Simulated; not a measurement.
Question: These are the eigenvalues of the occupied orbitals of an atom or ion with whole-number occupations (hartree). Calculated with a radial shooting solver on a logarithmic mesh with Libxc functionals: scalar-relativistic Kohn-Sham, LDA (Slater exchange, Perdew-Wang correlation), spin-unpolarised, spherical densities, finite nucleus; Fermi nuclear charge, rms radius of each element as measured or else 0.836 A^(1/3) + 0.57 fm.

orbital  eigenvalue
1s        -6884.819
2s        -1395.004
2p        -1055.701
3s        -372.6546
3p        -282.0142
3d        -225.7670
4s        -105.5916
4p        -76.24790
4d        -54.85590
4f        -34.82357
5s        -26.93628
5p        -17.16922
5d         -9.41687
6s         -4.64312
5f         -2.32641
6p         -2.07491
7s         -0.31654
6d         -0.24305

Which element is it, and in what charge state? The configuration may be excited.

Answer: Z = 111, roentgenium, charge 0: Rg in [Rn] 5f14 6d10 7s1. The list shows which subshells hold electrons but not how many an open one holds; the 1s level, -6884.8 hartree, gives Z - s = 117.3 by -(Z - s)^2/2, which with screening and relativity narrows Z to a few neighbours, and the depths of the outer levels then fix element, charge and occupations together.

Timing: the run behind this took 0.21 s on one thread of Arm Neoverse V2. The host was shared with other jobs, which can slow a run.
